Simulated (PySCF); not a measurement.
Isomers of C4H6O4S, one GFN2-xTB conformer each. Single-point energies are computed at PBE0/pcSseg-1 (PySCF, gas phase, no added dispersion term), electronic only.

Question: Rank them by PBE0/pcSseg-1 energy, lowest first (kcal/mol).
A. `[CH3:1][S:2](=[O:3])(=[O:4])[C@@H:5]1[CH2:6][C:7](=[O:8])[O:9]1` with C1–S2–C5–C6 145°
B. `[CH2:1]=[C:2]([C:3](=[O:4])[OH:5])[S:6]([CH3:7])(=[O:8])=[O:9]` with C1–C2–C3–O4 -145°, C2–C3–O5–H 178°, C1–C2–S6–C7 116°

Answer: B (0.0), A (2.7).

As drawn, the lower has an O–H bond and a C=C bond outside aromatic rings, which the higher lacks; the higher has a four-membered ring, which the lower lacks. GFN2-xTB itself gives, in the same order: 6.0, 0.0. GFN2-xTB puts CS(=O)(=O)[C@@H]1CC(=O)O1 lowest instead.

Q: Which frontier levels, dipoles and rotational constants go with these structures?

A: 
```csv
SMILES,"HOMO (eV, PBE0/pcSseg-1)",LUMO (eV),dipole (D),"A, B, C (MHz)"
C=C(C(=O)O)S(C)(=O)=O,-8.50,-2.10,4.46,"2332, 1164, 974.6"
CS(=O)(=O)[C@@H]1CC(=O)O1,-8.57,-0.40,3.27,"3031, 1008, 947.4"
```

Of two timed runs behind this (PBE0/pcSseg-1 NMR shielding; inputs of 15 atoms), the shorter needed 49 s of wall time and the longer 57 s, on one thread of Arm Neoverse N1. The hosts were shared, so the times are rough.
